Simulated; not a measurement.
The numbers below are computed, except where a source is named.
Species: Sb3+. Configuration: [Ar] 3d10 4s2 4p5 4d10 5s2 5d1 (not the ground configuration). Level of theory: scalar-relativistic Kohn-Sham, PBE, spin-unpolarised, spherical densities, finite nucleus; Fermi nuclear charge, rms radius 4.6802 fm (a radial shooting solver on a logarithmic mesh with Libxc functionals).

Unscreened Slater integrals over Kohn-Sham orbitals (hartree).

F0(5d,5d): 0.29261
F2(5d,5d): 0.15778
F4(5d,5d): 0.10655
F0(5d,5s): 0.34375
G2(5d,5s): 0.11174
F0(5d,4d): 0.37585
F2(5d,4d): 0.078605
F4(5d,4d): 0.033990
G0(5d,4d): 0.019545
G2(5d,4d): 0.023244
G4(5d,4d): 0.018859
F0(5d,4p): 0.38112
F2(5d,4p): 0.067729
G1(5d,4p): 0.027526
G3(5d,4p): 0.020918
F0(5s,5s): 0.46442
F0(5s,4d): 0.56291
G2(5s,4d): 0.075237
F0(5s,4p): 0.57584
G1(5s,4p): 0.042842
F0(4d,4d): 0.91299
F2(4d,4d): 0.46279
F4(4d,4d): 0.30688
F0(4d,4p): 0.98100
F2(4d,4p): 0.49817
G1(4d,4p): 0.63337
G3(4d,4p): 0.39206
F0(4p,4p): 1.0670
F2(4p,4p): 0.56083

Derived for the open shells (J is the average intra-shell exchange parameter used in DFT+U). 4p: J = F2/5 = 0.1122 hartree. 5d: Racah B = F2/49 - 5 F4/441 = 0.002012 hartree, C = 35 F4/441 = 0.008457 hartree, C/B = 4.20, F4/F2 = 0.675, J = (F2 + F4)/14 = 0.01888 hartree.

Cost: the calculation behind this took 0.11 s on one thread of Intel Xeon Platinum 8375C. The host was shared with other jobs.
